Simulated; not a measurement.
Harmonic frequencies (cm⁻¹) at PBE0-D4/def2-TZVP from the program: 54, 77, 155, 309, 533, 698, 725, 875, 928, 944, 968, 1105, 1216, 1383, 1435, 1503, 2217, 2221, 2961, 3012, 3080.

Each molecule was computed in one conformer, which needn't be the lowest.

Question: Which molecule is it?
A. `O[Si](O)(F)[SiH2]`•
B. `C[N][SiH2]F`•
C. `[CH3][In][NH2]`•
D. `C[CH2][GaH]`•

Answer: B.

Wall-clock times of runs on species here: PBE0-D4/def2-TZVP vibrational analysis (4 runs), 48 s to 4.7 min each. They ran on 2 to 4 threads of Arm Neoverse V2 or Intel Xeon Platinum 8581C (where recorded). Some shared hosts; development build.
